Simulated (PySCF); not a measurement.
Input of an EPR job (settings, then geometry in Å):

```
{"job": {"kind": "epr", "basis": "pcH-1"}, "charge": 0, "multiplicity": 2}
O     -1.334441    -1.002146    -0.764708
C     -0.551400    -0.467598     0.294074
C      0.915260    -0.730937     0.076532
C      1.538972     0.435959    -0.115288
O      0.714745     1.512629    -0.029789
C     -0.501797     1.037409     0.330698
F     -1.549603     1.783565    -0.061697
H     -2.219755    -0.622263    -0.726805
H     -0.913347    -0.889520     1.249641
H      1.335197    -1.712955     0.026340
H      2.571592     0.658527    -0.304962
```

Level of theory: UKS B3LYP, pcH-1 on C F H O, non-relativistic, mean-field spin-orbit, GIAO (PySCF). Geometry: GFN2-xTB, one conformer, isolated molecule. A GFN2-xTB geometry isn't a minimum of the functional, and hyperfine couplings can be far from their values at a DFT geometry.

Output of the driver script. The program numbers atoms from 0.

```
UKS, coarse grid
  cycle   1  E = -404.87777105  |g| = 6.75e-01
  cycle   2  E = -404.58218642  |g| = 1.13e+00
  cycle   3  E = -405.03410714  |g| = 7.44e-02
  cycle   4  E = -405.03627244  |g| = 4.11e-02
  cycle   5  E = -405.03692051  |g| = 1.21e-02
  cycle   6  E = -405.03698302  |g| = 5.41e-03
  cycle   7  E = -405.03699697  |g| = 1.32e-03
  cycle   8  E = -405.03699922  |g| = 9.30e-04
UKS, final grid
  cycle   1  E = -405.03705560  |g| = 1.67e-03
  cycle   2  E = -405.03705251  |g| = 3.28e-03
  cycle   3  E = -405.03705669  |g| = 2.25e-04
  cycle   4  E = -405.03705672  |g| = 6.17e-05
  cycle   5  E = -405.03705673  |g| = 4.74e-05
  cycle   6  E = -405.03705673  |g| = 1.70e-05
E = -405.03705673 Eh   <S^2> = 0.7538 (exact 0.7500)
g shifts (ppm)      1          2          3
  rmc          -236       -236       -236
  gc             16         29         23
  oz_so        -176       1603       2067
  total        -397       1395       1854
hyperfine (MHz)  atom isotope    a_iso     a_fc   dipolar eigenvalues
    0   17O     -22.16     -22.16    -18.99      9.24      9.75
    1   13C      31.08      31.08     -3.18     -1.03      4.21
    2   13C       9.81       9.81     -5.87     -2.88      8.74
    3   13C       0.56       0.56     -4.24     -0.23      4.46
    4   17O     -39.63     -39.63    -36.81     17.65     19.17
    5   13C     282.95     282.95    -77.06    -75.66    152.72
    6   19F     217.19     217.19   -218.97   -185.51    404.48
    7    1H      -5.01      -5.01     -6.72     -0.32      7.04
    8    1H      67.92      67.92     -6.82     -3.54     10.36
    9    1H      -4.92      -4.92     -3.70     -1.77      5.48
   10    1H      -1.60      -1.60     -2.97     -2.12      5.09
```

|g| in the SCF lines is the orbital gradient. In the g block, columns 1 to 3 are the principal axes in rising order; rmc is the relativistic mass correction, gc the gauge correction and oz_so the orbital-Zeeman/spin–orbit term. a_fc is the Fermi-contact part of a_iso, here all of it, since this run has no spin–orbit term in the hyperfine coupling.

Task: Is the state sound, as far as the log shows?

Result: The SCF converged after 14 cycles in all, 8 of them on the coarse grid; no stability test was run. ⟨S²⟩ = 0.7538 against the exact 0.7500, so spin contamination is small.

Task: What are the principal g values and g_iso?

Result: Adding the total shifts to 2.002319 gives 2.00192, 2.00371, 2.00417; their mean shift is 951 ppm, so g_iso = 2.00327.

Task: Which couplings shape the isotropic spectrum at natural abundance (0.05 mT or more)? Keep the log's numbering.

Result: atom 6 (19F, I = 1/2): 217.2 MHz = 7.75 mT in magnitude, a 1:1 doublet; atom 8 (1H, I = 1/2): 67.9 MHz = 2.42 mT in magnitude, a 1:1 doublet; atom 7 (1H, I = 1/2): -5.0 MHz = 0.18 mT in magnitude, a 1:1 doublet; atom 9 (1H, I = 1/2): -4.9 MHz = 0.18 mT in magnitude, a 1:1 doublet; atom 10 (1H, I = 1/2): -1.6 MHz = 0.06 mT in magnitude, a 1:1 doublet. Together 32 lines to first order. 

Task: What are the principal values of the full tensor of atom 5 (13C)?

Result: a_iso plus each dipolar eigenvalue: 205.89, 207.30, 435.67 MHz.

The species is `O[C@H]1C=CO[C]1F` [radical]. The run used 215 basis functions and 5 iterations of the response equations. 

Time: 29 s (grids of density and orbitals included); peak memory 0.84 GiB. Hardware: Arm Neoverse V2, one thread, on a shared host.

Shape of the structure used: `[OH:1][C@H:2]1[CH:3]=[CH:4][O:5][C:6]1[F:7]`: H–O1–C2–C3 -165°.
Labels such as C1 count atoms from 1, the log's own numbers from 0.
